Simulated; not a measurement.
Reactions of CH4OSiTe (`O=C[Te][SiH3]`).

Gas-phase electronic energies from the program, PBE0-D4/def2-TZVP geometries. CCSD(T)/CBS is the MP2 limit (def2-TZVPP, def2-QZVPP) plus CCSD(T) − MP2 in def2-TZVPP, frozen cores. This one scheme is used for every species. Functionals use def2-TZVPP. Elements past krypton have def2 core potentials. For Se, Te outer-core shells are correlated without core-valence functions, which leaves a few kJ/mol of doubt a bond. Scalar relativity is left out up to krypton. Each species was taken in one conformer, which may not be the lowest.

| reaction | CCSD(T)/CBS(def2) (kcal/mol) |
| --- | --- |
| `O=C[Te][SiH3]` + `[CH3][AlH2]` → `[CH3][AlH][Te][SiH3]` + `C=O` | -33.2 |
| `O=C[Te][SiH3]` + `BOC=C` → `BOC(=C)[SiH3]` + `O=C[TeH]` | 16.7 |
| `O=C[Te][SiH3]` + `OB[SiH3]` → `O=CB(O)[SiH3]` + `[SiH3][TeH]` | ? |
| `O=C[Te][SiH3]` + `[OH][Al]([F])[F]` → `[F][Al]([F])[O][SiH3]` + `O=C[TeH]` | -10.8 |
| `O=C[Te][SiH3]` + PH₃ → `[SiH3]P` + `O=C[TeH]` | ? |
| `O=C[Te][SiH3]` + `CC` → `CC[Te][SiH3]` + `C=O` | 7.8 |
| `O=C[Te][SiH3]` + `F[SiH](F)S` → `F[SiH](F)S[SiH3]` + `O=C[TeH]` | ? |
| `O=C[Te][SiH3]` + `C#C[SiH2]S` → `C#C[SiH2]S[SiH3]` + `O=C[TeH]` | -1.1 |
| `O=C[Te][SiH3]` + `B[SeH]` → `B[Se]C=O` + `[SiH3][TeH]` | 0.3 |
| `O=C[Te][SiH3]` + `C=C[SiH](C)O` → `C=C[SiH](C)O[SiH3]` + `O=C[TeH]` | -11.2 |

**Question.** Fill in the missing values. (An estimate is asked.)

**Answer.** The calculation gave: `O=C[Te][SiH3]` + `OB[SiH3]` → `O=CB(O)[SiH3]` + `[SiH3][TeH]`: -2.2 kcal/mol; `O=C[Te][SiH3]` + PH₃ → `[SiH3]P` + `O=C[TeH]`: +10.0 kcal/mol; `O=C[Te][SiH3]` + `F[SiH](F)S` → `F[SiH](F)S[SiH3]` + `O=C[TeH]`: -0.3 kcal/mol.

Largest T1 diagnostic: 0.016, for `O=CB(O)[SiH3]`.

Wall times of runs on species here (4 to 16 atoms): PBE0-D4/def2-TZVPP single point (24 runs), 0.35 to 8 s each on 2 to 4 threads, plus one NVIDIA H100 GPU for one of the runs; CCSD(T)/def2-QZVPP single point (6 runs), 7 s to 6.2 min each on 2 threads, plus one NVIDIA H100 GPU for one of the runs. They ran on various AMD EPYC and Arm Neoverse processors (where recorded). Some hosts and some GPUs were shared, and the program was a development build.
